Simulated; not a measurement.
All-electron atom: Pu15+ in [Xe] 4f14 5d10 6s1. Calculated with a radial shooting solver on a logarithmic mesh with Libxc functionals: scalar-relativistic Kohn-Sham, PBEsol, spin-polarised, spherical densities, finite nucleus; open shells are filled with parallel spins first (spin-orbit coupling, left out, can overturn this in heavy ions); Fermi nuclear charge, rms radius 5.8948 fm.

Unscreened Slater integrals over Kohn-Sham orbitals (cm^-1). They are taken over the spin-up orbitals. Empty in this configuration: 6p.

integral    value
F0(6s,6s)  163600
F0(6s,5d)  188000
G2(6s,5d)   33520
F0(6s,5p)  193170
G1(6s,5p)   19904
F0(6s,5s)  197200
G0(6s,5s)   12398
F0(6s,6p)  153870
G1(6s,6p)   99032
F0(5d,5d)  246120
F2(5d,5d)  131370
F4(5d,5d)   90216
F0(5d,5p)  260490
F2(5d,5p)  137530
G1(5d,5p)  172230
G3(5d,5p)  109260
F0(5d,5s)  271370
G2(5d,5s)  121970
F0(5d,6p)  172490
F2(5d,6p)   67158
G1(5d,6p)   19927
G3(5d,6p)   20134
F0(5p,5p)  278700
F2(5p,5p)  150640
F0(5p,5s)  293040
G1(5p,5s)  194120
F0(5p,6p)  176690
F2(5p,6p)   61404
G0(5p,6p)   11580
G2(5p,6p)   16265
F0(5s,5s)  311010
F0(5s,6p)  180080
G1(5s,6p)   18816
F0(6p,6p)  146330
F2(6p,6p)   80246

Timing: the calculation behind this needed 0.28 s (wall time) on one thread (processor not recorded).
